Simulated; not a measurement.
Two isomers of CH3BCl2: A = `ClBCCl`, B = `CB(Cl)Cl`.

Computed with an electronic-structure code on PBE0-D4/def2-TZVP structures; ΔE is electronic, products minus reactants. CCSD(T)/CBS adds triple-zeta CCSD(T) − MP2 to the extrapolated MP2 energy (def2 sets, frozen cores). Functionals use def2-TZVPP. B3LYP here is the variant with VWN-RPA as its local correlation; programs differ in this. One conformer a species, not always the lowest.

A:

```xyz
7

Cl    1.721   -1.072    1.004
B     0.193   -0.811    0.208
C    -0.363    0.637    0.028
Cl    0.178    0.852   -1.679
H    -0.385   -1.759   -0.221
H    -1.447    0.734    0.037
H     0.104    1.419    0.623
```

B:

Z-matrix (Å, degrees):
```
C
B 1 1.552
H 1 1.098 2 107.7
H 1 1.091 2 112.5 3 117.4
H 1 1.091 2 112.5 3 -117.5
Cl 2 1.751 1 121.2 3 -88.9
Cl 2 1.751 1 121.2 3 89.1
```

(1) Which isomer does CCSD(T)/CBS put lower? Give the gap. (An estimate is asked.)

(2) Give E(B) − E(A) in kJ/mol with PBE-D4, B3LYP-D4, HF/def2-TZVPP, r2SCAN-D4, B2PLYP, LDA (SPW92), B3LYP. (An estimate is asked.)

(3) Does the order hold for the free energy at 298.15 K (harmonic terms from PBE0-D4)? (Best estimate.)

Largest T1 diagnostic: 0.011.

Answers

(1) Computed: B, by 165.1 kJ/mol.

(2) Computed: PBE-D4 -165.0, B3LYP-D4 -163.8, HF/def2-TZVPP -163.0, r2SCAN-D4 -171.4, B2PLYP -166.0, LDA (SPW92) -171.0, B3LYP -163.5. None reverses the order clearly.

(3) The program gave: Yes: G(B) − G(A) = -165.3 kJ/mol, for one conformer each. Modes under 60 cm⁻¹, often nearly free rotors, make the harmonic entropy too high.

Leaving LDA and LC-ωPBE aside and taking each functional with its dispersion term where it has one, the values, not all of them listed here, spread over 17.3 kJ/mol, from B97M-V to BLYP-D4. LDA lies −6.2 kJ/mol from PBE without D4. From BLYP to BHLYP (50 % exact exchange), in def2-TZVPP and without D4, E(B) − E(A) moves by −5.6 kJ/mol.

Wall-clock times of runs on species here (7 atoms): BLYP-D4/def2-TZVPP single point (2 runs), 1.1 to 2.3 s each; LC-wPBE/def2-TZVPP single point (2 runs), 1.5 to 2.6 s each; B3LYP-D4/def2-TZVPP single point (2 runs), 2.6 to 4.5 s each; r2SCAN-D4/def2-TZVPP single point (2 runs), 2.9 to 5.5 s each; CCSD(T)/def2-TZVPP single point (2 runs), 28 to 48 s each; PBE0-D4/def2-TZVP vibrational analysis (2 runs), 52 to 95 s each. They ran on 2 to 4 threads of Arm Neoverse V1. The hosts were shared, so the times are rough. The program was a development build.
